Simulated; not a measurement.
The numbers below are computed, except where a source is named.
All-electron atom: neutral meitnerium in [Rn] 5f13.5 6d7 7s2 7p0.5 (fractional occupations, a model configuration). Level of theory: Dirac Kohn-Sham, PBE, spin-unpolarised, spherical densities, point nucleus; open shells fill j = l - 1/2 first (a radial shooting solver on a logarithmic mesh with Libxc functionals). Some entries of the table are withheld. Estimate them.

| orbital | occ. | eigenvalue (hartree) | <r> (bohr) | <1/r> (bohr^-1) |
|---|---|---|---|---|
| 1s1/2 | 2 | -6575.943 | 0.01026 | 178.2 |
| 2s1/2 | 2 | (1) | 0.04220 | 47.15 |
| 2p1/2 | 2 | -1276.001 | 0.03314 | 46.77 |
| 2p3/2 | 4 | -932.8606 | 0.04606 | 27.82 |
| 3s1/2 | 2 | -350.2395 | 0.1116 | 16.53 |
| 3p1/2 | 2 | -331.3689 | 0.1037 | 16.35 |
| 3p3/2 | 4 | -248.8788 | 0.1268 | 11.29 |
| 3d3/2 | 4 | -222.0282 | 0.1082 | 11.20 |
| 3d5/2 | 6 | -207.5287 | 0.1145 | 10.41 |
| 4s1/2 | 2 | -98.37165 | 0.2398 | (2) |
| 4p1/2 | 2 | (3) | 0.2362 | 6.875 |
| 4p3/2 | 4 | (4) | 0.2786 | 5.157 |
| 4d3/2 | 4 | -53.38726 | 0.2704 | 4.989 |
| 4d5/2 | 6 | -49.54756 | 0.2818 | 4.710 |
| 4f5/2 | 6 | -32.53243 | 0.2615 | 4.492 |
| 4f7/2 | 8 | -31.41618 | 0.2669 | 4.387 |
| 5s1/2 | 2 | -24.75486 | 0.4776 | 3.221 |
| 5p1/2 | 2 | -20.96162 | 0.4880 | 3.095 |
| 5p3/2 | 4 | -14.46549 | 0.5727 | 2.431 |
| 5d3/2 | 4 | -9.15096 | 0.6101 | 2.224 |
| 5d5/2 | 6 | -8.22074 | 0.6362 | 2.109 |
| 6s1/2 | 2 | -4.22975 | 0.9945 | 1.405 |
| 6p1/2 | 2 | -2.93979 | 1.074 | (5) |
| 5f5/2 | 6 | (6) | 0.7630 | 1.710 |
| 5f7/2 | 7.5 | (7) | 0.7819 | 1.665 |
| 6p3/2 | 4 | -1.68057 | 1.318 | (8) |
| 7s1/2 | 2 | -0.32683 | 2.631 | 0.4871 |
| 6d3/2 | 4 | -0.31471 | 1.836 | 0.7091 |
| 6d5/2 | 3 | -0.22783 | 2.004 | 0.6495 |
| 7p1/2 | 0.5 | -0.10736 | 3.533 | 0.3623 |
| 7p3/2 | 0 | -0.03776 | 5.176 | 0.2450 |

Answer. 
(1) 2s1/2 eigenvalue (hartree): -1318.576
(2) 4s1/2 <1/r> (bohr^-1): 7.020
(3) 4p1/2 eigenvalue (hartree): -89.56870
(4) 4p3/2 eigenvalue (hartree): -66.33072
(5) 6p1/2 <1/r> (bohr^-1): 1.282
(6) 5f5/2 eigenvalue (hartree): -2.04854
(7) 5f7/2 eigenvalue (hartree): -1.86572
(8) 6p3/2 <1/r> (bohr^-1): 0.9933

Time and hardware: the calculation behind this needed 0.27 s (wall time) on one thread (processor not recorded).
